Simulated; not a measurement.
`[F][In]([Cl])[O][SiH3]` + `O=C/C=C\O` → `[F][In-]1([Cl])[O]C=CC=[O+]1` + silanol at 500 K and 1 bar (ligand exchange at the In–O bond).

Gas-phase electronic energies from the program, PBE0-D4/def2-TZVP geometries. CCSD(T)/CBS is the MP2 limit (def2-TZVPP, def2-QZVPP) plus CCSD(T) − MP2 in def2-TZVPP, frozen cores. def2 core potentials past Kr. For In outer-core shells are correlated without core-valence functions, which leaves a few kJ/mol of doubt a bond. One conformer a species, not always the lowest.

| species | CCSD(T)/CBS energy (Eh) | H − E (kJ/mol) | S (J/(mol·K)) |
| --- | --- | --- | --- |
| `[F][In]([Cl])[O][SiH3]` | -1115.57293 | 133.5 | 475.4 |
| `O=C/C=C\O` | -266.88308 | 210.8 | 335.2 |
| `[F][In-]1([Cl])[O]C=CC=[O+]1` | -1015.80509 | 217.6 | 496.7 |
| `O[SiH3]` | -366.69042 | 127.4 | 292.9 |

H − E and S are ideal-gas, rigid-rotor, harmonic terms from PBE0-D4/def2-TZVP, for one conformer and one mirror image of each species. 1 Eh = 2625.50 kJ/mol, R = 8.31446 J/(mol·K).

Problem. By hand: ΔE, ΔH, ΔS and ΔG.

Solution. ΔE = (-1015.80509) + (-366.69042) − (-1115.57293) − (-266.88308) = -0.03950 Eh = -103.7 kJ/mol. Δ(H − E) = 217.6 + 127.4 − 133.5 − 210.8 = 0.7, so ΔH = -103.0 kJ/mol. ΔS = 496.7 + 292.9 − 475.4 − 335.2 = -21.0 J/(mol·K). ΔG = -103.0 − 500 × (-21.0)/1000 = -92.5 kJ/mol.

Problem. By hand: the equilibrium constant, and the temperature at which ΔG would vanish if ΔH and ΔS stayed fixed.

Solution. log₁₀ K = −ΔG/(RT ln 10) = 9.7. ΔG = 0 at ΔH/ΔS = 4905 K, far beyond where these terms or the molecules hold.

ΔH outweighs TΔS. A doubt of 5 kJ/mol in ΔE shifts log₁₀ K by 0.5 here. Other conformers and mirror images would add mixing entropy, several J/(mol·K) or more a flexible species. Modes under 60 cm⁻¹, often nearly free rotors, make the harmonic entropy too high. These are equilibria of isolated gas molecules and say nothing of rates. Largest T1 diagnostic: 0.018 (customary marks: 0.02 for closed shells, 0.045 for open ones).

Wall times of runs on species here (6 to 11 atoms): PBE0-D4/def2-TZVPP single point (4 runs), 1 to 5.5 s each on 2 to 4 threads, plus one NVIDIA H100 GPU for one of the runs; PBE0-D4/def2-TZVP vibrational analysis (4 runs), 22 s to 2.3 min each on 2 to 4 threads, plus one NVIDIA H100 GPU for one of the runs. The processor was AMD EPYC 7R13 (where recorded). Some hosts and some GPUs were shared, and the program was a development build.
